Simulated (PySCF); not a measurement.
Input for PySCF:
```python
from pyscf import gto, scf, dft

mol = gto.M(
    atom='''
C     2.885814   -0.176354   -0.321005
C     1.476092   -0.594008   -0.295178
C     1.182974   -1.992809   -0.631493
Te    0.115094    0.815731    0.240361
C    -1.876926   -0.191222    0.118074
C    -2.274181   -0.456228   -1.321395
C    -1.962964   -1.407693    1.018775
H     3.254468   -0.209500   -1.351071
H     3.042804    0.828669    0.069625
H     3.503846   -0.887914    0.231916
H     0.214925   -2.121004   -1.110019
H     1.165541   -2.580280    0.292580
H     1.965482   -2.419789   -1.257740
H    -2.502791    0.608281    0.526332
H    -2.214542    0.447785   -1.925111
H    -1.665406   -1.228454   -1.786152
H    -3.307834   -0.798787   -1.336766
H    -3.006433   -1.713199    1.082204
H    -1.397193   -2.249855    0.630139
H    -1.622627   -1.184080    2.028602
''',
    basis='sto-3g',
    charge=1,
    spin=0,
    verbose=4,
)

mf = dft.RKS(mol)
mf.xc = 'lda,vwn'
mf.kernel()
```

**Question.** What does this run give for the total energy, Mulliken (on the basis functions themselves) charges in atom order, number of basis functions, HOMO-LUMO gap, HOMO energy, nuclear repulsion energy?

**Answer.** 
| Quantity | Result |
|---|---|
| total energy | -6774.4403 Eh |
| Mulliken (on the basis functions themselves) charges in atom order | C1 -0.30, C2 -0.02, C3 -0.30, Te4 0.50, C5 -0.13, C6 -0.29, C7 -0.29, H8 0.17, H9 0.14, H10 0.16, H11 0.14, H12 0.17, H13 0.16, H14 0.14, H15 0.12, H16 0.11, H17 0.14, H18 0.14, H19 0.11, H20 0.12 |
| number of basis functions | 70 |
| HOMO-LUMO gap | 3.12 eV |
| HOMO energy | -10.09 eV |
| nuclear repulsion energy | 693.0917 Eh |
